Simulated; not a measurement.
`C=C[SiH2][S][GeH3]` + NH₃ → `[NH2][GeH3]` + `C=C[SiH2]S`  (ligand exchange at a Ge–S bond)

Gas-phase electronic energies from the program, PBE0-D4/def2-TZVP geometries. CCSD(T)/CBS adds triple-zeta CCSD(T) − MP2 to the extrapolated MP2 energy (def2 sets, frozen cores). This one scheme is used for every species. DFT in def2-TZVPP. B3LYP here is the variant with VWN-RPA as its local correlation; programs differ in this. HSE06 is defined as in plane-wave codes. For Ge outer-core shells are correlated without core-valence functions, which leaves a few kJ/mol of doubt a bond. Scalar relativity is left out up to krypton. One conformer a species, not always the lowest.

```csv
level,ΔE (kJ/mol),difference from CCSD(T)/CBS
B97M-V,57.1,-1.0
PBE0-D4,61.9,3.8
B3LYP-D4,57.6,-0.5
r2SCAN0-D4,59.2,1.1
HSE06-D4,61.7,3.6
PBE,52.9,-5.2
revPBE,49.1,-9.0
PBE0,54.3,-3.8
HSE06,54.3,-3.8
CAM-B3LYP,42.6,-15.5
LC-ωPBE,49.7,-8.4
CCSD(T)/def2-SVP,48.5,-9.6
MP2/def2-TZVPP,58.8,0.7
CCSD/def2-TZVPP,50.9,-7.2
CCSD(T)/def2-TZVPP,54.0,-4.1
CCSD/CBS(def2),54.9,-3.2
CCSD(T)/CBS,58.1,0
```

Largest T1 diagnostic among the species: 0.012.

At CCSD(T), def2-SVP lies −9.6 kJ/mol from the extrapolated value and def2-TZVPP −4.1 kJ/mol. Leaving LDA and LC-ωPBE aside and taking each functional with its dispersion term where it has one, the values, not all of them listed here, spread over 13.4 kJ/mol, from B2PLYP to revPBE-D4. LDA lies +3.9 kJ/mol from PBE without D4. From BLYP to BHLYP (50 % exact exchange), in def2-TZVPP and without D4, ΔE moves by +3.6 kJ/mol.

CCSD(T)/CBS has its own doubt, a few kJ/mol and more with outer-core shells, so smaller differences from it don't rank the levels.

Wall-clock times of runs on species here (4 to 13 atoms): HSE06-D4/def2-TZVPP single point, 1.6 s on 2 threads; PBE0-D4/def2-TZVP vibrational analysis (4 runs), 7.5 s to 3.6 min each on 2 to 3 threads, plus one NVIDIA H100 GPU for one of the runs. They ran on AMD EPYC 7R13 or Arm Neoverse V1 (where recorded). Some hosts and some GPUs were shared, so the times are rough. The program was a development build.
